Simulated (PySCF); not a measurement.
# Partial charges of Al(OMe2)F3

Species: Al(OMe2)F3, C₂H₆AlF₃O.
Z-matrix (Å and degrees, PBE0-D3(BJ)/def2-SVP geometry), rows numbered from 1:
```
Al
O   1  1.9078
C   2  1.4237  1  121.55
C   2  1.4239  1  121.66  3  -176.30
H   3  1.0963  2  106.36  1    10.55
H   3  1.1006  2  110.12  1  -109.82
H   3  1.1004  2  109.28  1   128.85
H   4  1.1006  2  110.10  1   109.53
H   4  1.1003  2  109.24  1  -129.25
H   4  1.0963  2  106.32  1   -10.83
F   1  1.6691  2   98.09  3  -152.65
F   1  1.6640  2  105.20  3    87.93
F   1  1.6699  2   98.03  3   -31.40
```

Density: PBE0/pcSseg-1 (pcSseg-2 on Al) (PySCF); schemes: Mulliken, IAO, Hirshfeld and ESP-fitted. Geometry: PBE0-D3(BJ)/def2-SVP; no solvent, vibrations or thermal averaging.

**Question.** At which atom do the 4 schemes differ most?

**Answer.** At Al1: from +0.615 (Hirshfeld) to +1.534 e (IAO), 0.919 e apart.

**Question.** For which atoms does the sign change between the 4 schemes (beyond +0.03 e in one, beyond −0.03 e in another)?

**Answer.** For none.

**Question.** What partial charge does each atom carry?

**Answer.** In e:

```tsv
atom	environment	Mulliken	IAO	Hirshfeld	ESP-fitted
Al1	aluminium bonded to 3 F and O	+1.294	+1.534	+0.615	+1.322
O2	oxygen bonded to Al and 2 C	-0.654	-0.331	-0.045	-0.152
C3	carbon bonded to O and 3 H	-0.029	-0.203	-0.003	-0.357
C4	carbon bonded to O and 3 H	-0.029	-0.203	-0.003	-0.348
H5	hydrogen on C3	+0.173	+0.189	+0.069	+0.191
H6	hydrogen on C3	+0.134	+0.152	+0.061	+0.175
H7	hydrogen on C3	+0.128	+0.153	+0.061	+0.177
H8	hydrogen on C4	+0.134	+0.153	+0.061	+0.172
H9	hydrogen on C4	+0.128	+0.153	+0.061	+0.175
H10	hydrogen on C4	+0.173	+0.189	+0.069	+0.189
F11	fluorine bonded to Al	-0.486	-0.598	-0.310	-0.513
F12	fluorine bonded to Al	-0.480	-0.590	-0.326	-0.517
F13	fluorine bonded to Al	-0.487	-0.598	-0.311	-0.513
```

Mean size of the charges over all atoms: IAO 0.388 e, ESP-fitted 0.369 e, Mulliken 0.333 e, Hirshfeld 0.153 e. Each set sums to the total charge, 0, to within 0.001 e. The IAO scheme projects the occupied orbitals on a minimal set of polarised atomic orbitals and counts the electrons in each atom's part of it. The Hirshfeld scheme weights the molecular density at each point by an atom's share of the summed free-atom densities.

**Question.** Sum the charges by element, for elements with more than one atom.

**Answer.** 
```tsv
element	atoms	Mulliken	IAO	Hirshfeld	ESP-fitted
C	2	-0.057	-0.407	-0.005	-0.706
H	6	+0.870	+0.989	+0.383	+1.079
F	3	-1.453	-1.786	-0.948	-1.543
```

**Question.** How many electrons does the Hirshfeld scheme count on C4?

**Answer.** Z − q = 6 − (-0.003) ≈ 6.002.

**Question.** How closely do the schemes follow one another over all atoms?

**Answer.** Correlation coefficient and root-mean-square difference: IAO with ESP-fitted 0.99, 0.105 e; IAO with Hirshfeld 0.97, 0.317 e; Mulliken with IAO 0.97, 0.142 e; Hirshfeld with ESP-fitted 0.95, 0.271 e; Mulliken with Hirshfeld 0.93, 0.272 e; Mulliken with ESP-fitted 0.92, 0.191 e.

Run time: the PBE0/pcSseg-1 Al:pcSseg-2 NMR shielding run behind this (13 atoms in its input) took 49 s of wall time on one thread of Intel Xeon at 2.7 GHz, with a peak memory of 1 GiB. The host was shared, so the time is rough.
